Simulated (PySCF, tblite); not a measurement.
C3H5BrCl2Si2.
Cartesian coordinates in Å at the GFN2-xTB level; atoms count from 1:
```xyz
13
C3H5BrCl2Si2 angstrom
Cl    -2.1826    1.9644   -0.2802
C     -2.3879    0.2806   -0.8173
Cl    -4.1199   -0.1119   -0.9078
Si    -1.5321   -0.9113    0.4382
C      0.2363   -0.3712    0.4276
C      1.3878    0.0033    0.4263
Si     3.1507    0.5472    0.3671
Br     4.2150   -1.0014   -0.8288
H     -2.0042    0.2331   -1.8352
H     -2.1369   -0.6771    1.7456
H     -1.6811   -2.2699   -0.0779
H      3.2980    1.7943   -0.3661
H      3.7527    0.5205    1.6908
```

Jobs on this species (13 atoms, 120 electrons) with PySCF (density fitting) and tblite. Hardware of each: one thread, Arm Neoverse N1 (aarch64), no GPU (shared host). Other jobs ran on the host; a repeat could differ by tens of per cent or more.

```csv
level and settings,work,basis functions,SCF cycles,wall time
wB97X-D/def2-SVPD,"8 singlets by full TDDFT, 3 Tamm–Dancoff triplets, polarisability, density and orbital grids written",243,?,?
PBE0/pcSseg-1,"shieldings, charges and field gradients",213,?,?
```

Problem. Fill in the missing figures.

Solution. 
- wB97X-D/def2-SVPD; 8 singlets by full TDDFT, 3 Tamm–Dancoff triplets, polarisability, density and orbital grids written: 2.8 min, 13 SCF cycles
- PBE0/pcSseg-1; shieldings, charges and field gradients: 76 s, 13 SCF cycles

Problem. What do all jobs in the table cost together?

Solution. About 4.1 min; the longest takes about 68 % of that.
